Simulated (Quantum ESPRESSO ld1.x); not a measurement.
The numbers below are computed, except where a source is named.
Rn LX, 27 electrons, occupied as [Ar] 3d9. Code: ld1.x of Quantum ESPRESSO 7.5. Model: scalar-relativistic Kohn-Sham, LDA (Slater exchange, Perdew-Wang correlation), spin-polarised, spherical densities, point nucleus; open shells are filled with parallel spins first.

Unscreened Slater integrals over Kohn-Sham orbitals (hartree). They are taken over the spin-up orbitals.

F0(3d,3d): 6.2590
F2(3d,3d): 3.2190
F4(3d,3d): 2.0783
F0(3d,3p): 5.8382
F2(3d,3p): 2.8058
G1(3d,3p): 3.0273
G3(3d,3p): 2.0159
F0(3d,3s): 5.8676
G2(3d,3s): 2.4243
F0(3p,3p): 5.5971
F2(3p,3p): 2.7948
F0(3p,3s): 5.6118
G1(3p,3s): 3.6652
F0(3s,3s): 5.6386

Derived for the open shells (J is the average intra-shell exchange parameter used in DFT+U). 3d: Racah B = F2/49 - 5 F4/441 = 0.04213 hartree, C = 35 F4/441 = 0.1649 hartree, C/B = 3.92, F4/F2 = 0.646, J = (F2 + F4)/14 = 0.3784 hartree.

Cost: the calculation behind this took 0.83 s of wall time on one thread (processor not recorded).
